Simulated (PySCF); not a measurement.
# Telling isomers of C9H13N apart by NMR

PySCF 2.14 calculation with geometry from GFN2-xTB and shieldings: GIAO PBE0/pcSseg-1; single conformer, gas phase, relativity neglected, averaged over atoms made equivalent by symmetry, fast rotation or ring inversion.

δ = σ(ref) − σ, references computed at the same level: 1H (σref 31.72) and 13C (σref 186.93) vs TMS. Where no couplings were computed, multiplicities follow the n + 1 count of equivalent neighbours, and m marks all less simple cases (inequivalent or close neighbours, rings, F or P nearby). Shifts are as computed. Against solution values, carbons near 30 ppm lie about +3 ppm off and those near 130 ppm about +5 ppm. Of 1211 compounds with measured shifts, 218 miss one by over three times the rms of a fit or turn the order of signals round; such compounds aren't used in these exercises. OH and NH positions are gas-phase values without hydrogen bonding to other molecules.

(1) Tabulate the signals of `[H]/N=C/[C@@H]1C[C@@H]2C=C[C@H]1CC2`, `N#C[C@@H]1CCC[C@@H]2CC[C@@H]21` and their relative energies.

(2) What is the quickest way to tell [H]/N=C/[C@@H]1C[C@@H]2C=C[C@H]1CC2 from N#C[C@@H]1CCC[C@@H]2CC[C@@H]21?

## Answers

(1) 
| SMILES | carbon types | δC | δH | E rel. (kcal/mol) |
| --- | --- | --- | --- | --- |
| [H]/N=C/[C@@H]1C[C@@H]2C=C[C@H]1CC2 | 6×CH 3×CH2 | 182.4, 144.2, 141.6, 52.1, 37.9, 33.6, 32.4, 28.6, 27.6 | 10.45 (br s, 1H), 7.85 (d, 1H), 6.73 (m, 1H), 6.58 (m, 1H), 2.57 (m, 1H), 2.54 (m, 1H), 2.47 (m, 1H), 1.87 (m, 1H), 1.68 (m, 1H), 1.54 (m, 1H), 1.33 (m, 1H), 1.28 (m, 1H), 1.16 (m, 1H) | 3.4 |
| N#C[C@@H]1CCC[C@@H]2CC[C@@H]21 | 1×C 3×CH 5×CH2 | 126.0, 34.3, 33.4, 33.1, 30.1, 28.5, 26.5, 26.1, 21.3 | 2.54 (m, 1H), 2.25 (m, 1H), 2.18 (m, 1H), 2.14 (m, 1H), 2.12 (m, 1H), 2.11 (m, 1H), 2.05 (m, 1H), 1.99 (m, 1H), 1.71 (m, 1H), 1.50 (m, 1H), 1.32 (m, 1H), 1.18 (m, 1H), 0.90 (m, 1H) | 0.0 |

Energies are electronic energies at PBE0/pcSseg-1 on these geometries, without zero-point or thermal terms, each for the one conformer computed, which needn't be the lowest.

(2) Both give the same number of carbon signals, but DEPT or the intensities differ. The first has a C=N carbon (CH) at 182.4 ppm, the second a nitrile carbon (C) at 126.0 ppm. In the proton spectra the most deshielded non-exchanging signals are 7.85 (d, 1H) and 2.54 (m, 1H).

Of two timed runs behind this (PBE0/pcSseg-1 NMR shielding; inputs of 23 atoms), the shorter took 60 s of wall time and the longer 81 s, on one thread of Intel Xeon Platinum 8259CL (where recorded). Some hosts were shared with other jobs.
